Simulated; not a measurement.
Reactions of C3H5NSe, SMILES `[SeH]C1CC=N1`.

Gas-phase electronic energies from the program, PBE0-D4/def2-TZVP geometries. CCSD(T)/CBS adds triple-zeta CCSD(T) − MP2 to the extrapolated MP2 energy (def2 sets, frozen cores). This one scheme is used for every species. Functionals use def2-TZVPP. B3LYP here is the variant with VWN-RPA as its local correlation; programs differ in this. Elements past krypton have def2 core potentials. For In, Se outer-core shells are correlated without core-valence functions, which leaves a few kJ/mol of doubt a bond. Scalar relativity is left out up to krypton. Each species was taken in one conformer, which may not be the lowest. Close contacts that the SMILES don't draw, and that count in the energies: Se···B 2.25 Å in `B[SiH](F)[SeH]`.

```json
{"reaction": "`[SeH]C1CC=N1` + `[SiH3]BCl` → `[SiH3]B(Cl)[SeH]` + `C1=NCC1`", "PBE-D4 (kJ/mol)": "-129", "r2SCAN-D4 (kJ/mol)": "-130", "B3LYP-D4 (kJ/mol)": "-123"}
{"reaction": "`[SeH]C1CC=N1` + `NCF` → `NC(F)[SeH]` + `C1=NCC1`", "PBE-D4 (kJ/mol)": "15", "r2SCAN-D4 (kJ/mol)": "15", "B3LYP-D4 (kJ/mol)": "19"}
{"reaction": "`[SeH]C1CC=N1` + `B[SiH2]F` → `B[SiH](F)[SeH]` + `C1=NCC1`", "PBE-D4 (kJ/mol)": "-151", "r2SCAN-D4 (kJ/mol)": "-142", "B3LYP-D4 (kJ/mol)": "-121"}
{"reaction": "`[SeH]C1CC=N1` + `[F][InH][Cl]` → `[F][In]([Cl])[SeH]` + `C1=NCC1`", "PBE-D4 (kJ/mol)": "-136", "r2SCAN-D4 (kJ/mol)": "-141", "B3LYP-D4 (kJ/mol)": "-140"}
{"reaction": "`[SeH]C1CC=N1` + `N=C(O)[SiH3]` → `N=C(O)[SiH2][SeH]` + `C1=NCC1`", "PBE-D4 (kJ/mol)": "-85", "r2SCAN-D4 (kJ/mol)": "-88", "B3LYP-D4 (kJ/mol)": "-85"}
```

Problem. Give the CCSD(T)/CBS values in the same order. (Best estimate.)

Solution. Computed: -125, 23, -122, -143, -85 kJ/mol.

Largest T1 diagnostic: 0.015, for `[F][InH][Cl]`.

Wall times of runs on species here (4 to 10 atoms): PBE-D4/def2-TZVPP single point (12 runs), 0.9 to 3.3 s each; B3LYP-D4/def2-TZVPP single point (12 runs), 1.3 to 7 s each; PBE0-D4/def2-TZVP relaxation (12 runs), 4.7 to 83 s each; PBE0-D4/def2-TZVP vibrational analysis (9 runs), 14 s to 2.7 min each. They ran on 2 to 4 threads of various AMD EPYC, Arm Neoverse and Intel Xeon processors (where recorded). Some hosts were shared, so the times are rough. The program was a development build.
